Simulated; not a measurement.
```yaml
crystal:
  periodic: [false, false, false]
  atoms:
    - {symbol: C, position_ang: [6.237175, -0.779257, -0.434778]}
    - {symbol: C, position_ang: [5.547760, 0.084708, 0.318742]}
    - {symbol: C, position_ang: [4.062311, 0.078532, 0.512464]}
    - {symbol: C, position_ang: [3.397425, 1.366779, 0.006611]}
    - {symbol: C, position_ang: [1.899156, 1.459162, 0.297498]}
    - {symbol: C, position_ang: [1.049577, 0.400177, -0.402396]}
    - {symbol: C, position_ang: [-0.449033, 0.574386, -0.169966]}
    - {symbol: C, position_ang: [-1.292756, -0.488968, -0.871155]}
    - {symbol: C, position_ang: [-2.805928, -0.297830, -0.745839]}
    - {symbol: C, position_ang: [-3.344749, -0.428302, 0.678657]}
    - {symbol: C, position_ang: [-4.859870, -0.244082, 0.800972]}
    - {symbol: C, position_ang: [-5.686733, -1.301208, 0.074450]}
    - {symbol: H, position_ang: [7.324043, -0.706953, -0.540118]}
    - {symbol: H, position_ang: [5.735931, -1.594550, -0.969859]}
    - {symbol: H, position_ang: [6.092963, 0.890092, 0.833297]}
    - {symbol: H, position_ang: [3.630698, -0.803683, 0.009444]}
    - {symbol: H, position_ang: [3.833524, -0.030510, 1.591380]}
    - {symbol: H, position_ang: [3.572208, 1.454794, -1.081758]}
    - {symbol: H, position_ang: [3.909852, 2.232655, 0.464358]}
    - {symbol: H, position_ang: [1.733386, 1.396830, 1.390442]}
    - {symbol: H, position_ang: [1.539420, 2.460029, -0.004227]}
    - {symbol: H, position_ang: [1.346943, -0.609216, -0.063055]}
    - {symbol: H, position_ang: [1.258692, 0.425148, -1.489436]}
    - {symbol: H, position_ang: [-0.645590, 0.559993, 0.917836]}
    - {symbol: H, position_ang: [-0.762311, 1.577408, -0.519533]}
    - {symbol: H, position_ang: [-1.017577, -1.487785, -0.480785]}
    - {symbol: H, position_ang: [-1.022364, -0.502757, -1.943093]}
    - {symbol: H, position_ang: [-3.305603, -1.037763, -1.395352]}
    - {symbol: H, position_ang: [-3.083827, 0.695490, -1.149432]}
    - {symbol: H, position_ang: [-3.064181, -1.421583, 1.081170]}
    - {symbol: H, position_ang: [-2.847673, 0.312102, 1.329858]}
    - {symbol: H, position_ang: [-5.130094, -0.247502, 1.871862]}
    - {symbol: H, position_ang: [-5.132977, 0.760442, 0.426513]}
    - {symbol: H, position_ang: [-6.763468, -1.167092, 0.263837]}
    - {symbol: H, position_ang: [-5.541835, -1.262677, -1.016944]}
    - {symbol: H, position_ang: [-5.414477, -2.317009, 0.408346]}
basis:
  gaussian: {orbitals: cc-pVDZ}
hamiltonian: {xc: {name: HF}}
correlation: {method: mp2, frozen_orbitals: {C: 9}}
scf: {omitted_lower_state_checks: [starts]}
output: {forces: true}
```

```sh
$ dft run in.yaml --threads 4 --pin off --events-out ev --progress --plain --max-ram 6963MiB
```

Output, abridged:

```
Functional definition: HF
Error: "frozen_orbitals" has no count for H
```

Problem. What is wrong with this run?

Solution. Frozen orbitals are typed for one element alone, and the program wants a count for each (the count typed has to fit that element's core, too). The input was rejected before any iteration.

Cost: the run behind this (36 atoms in its input) lasted 0.1 s of wall time on 4 threads of Intel Xeon at 2.5 GHz. The host was shared, so the time is rough. The program was a development build.
